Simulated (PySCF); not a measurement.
Input file for PySCF: R-HF/STO-3G on H5InO (SMILES O.[InH3]), a point of a bond scan (R = 1.158 Å).

```python
from pyscf import gto, scf, dft, mp
from pyscf.data.elements import chemcore

mol = gto.M(
    atom='''
    In   -0.36095221    0.17309919   -0.05440383
    H    -0.82083159    0.51181412    1.57891590
    H     0.36856977    1.41742178   -1.02914216
    H    -0.94566902   -1.26456799   -0.84299448
    O     1.83588546   -0.87356374    0.37552369
    H     2.67898627   -0.28817950   -0.15995395
    H     1.85903622   -1.77227471    0.02552668
    ''',
    basis='sto-3g',
    charge=0, spin=0, verbose=3, max_memory=1800)
mf = scf.RHF(mol)
mf.conv_tol = 1e-8
mf.max_cycle = 100
mf.kernel()
if not mf.converged:
    mf = mf.newton().run(mf.mo_coeff, mf.mo_occ)
```

It printed:

```
converged SCF energy = -5759.56110186107
```

Self-consistency was reached.

Cost: roughly 0.4 core-seconds.
